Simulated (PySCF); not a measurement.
## How the electrostatic solvation energy scales with the dielectric constant

System: H3Si2 as the isomer H3Si–Si (all three hydrogens on one silicon), charge +1, singlet, at a GFN2-xTB geometry (a state made from the parent by changing its charge). Level: PySCF with B3LYP/def2-SVPD. Sums are taken with unrounded values, so a last digit can differ.

IEF-PCM at a fixed geometry gives E(solvent) - E(gas) = -58.40 kcal/mol in acetonitrile (ε = 35.688). Other solvents: 2-propanol (ε = 19.264), dichloromethane (ε = 8.93), tetrahydrofuran (ε = 7.4257).

Question: Estimate the other solvents by scaling with f(ε) = 1 - 1/ε (Born, for a charge).

Answer: f = 0.9720 for acetonitrile; each estimate is -58.40 × f(ε)/0.9720.
| solvent | f(ε) | estimate (kcal/mol) | IEF-PCM run (kcal/mol) |
|---|---|---|---|
| 2-propanol | 0.9481 | -56.96 | -56.90 |
| dichloromethane | 0.8880 | -53.36 | -53.14 |
| tetrahydrofuran | 0.8653 | -51.99 | -51.73 |
A sphere with this energy has the Born radius q²f/(2|ΔE|) = 2.76 Å. Cavity and dispersion terms are in neither column.
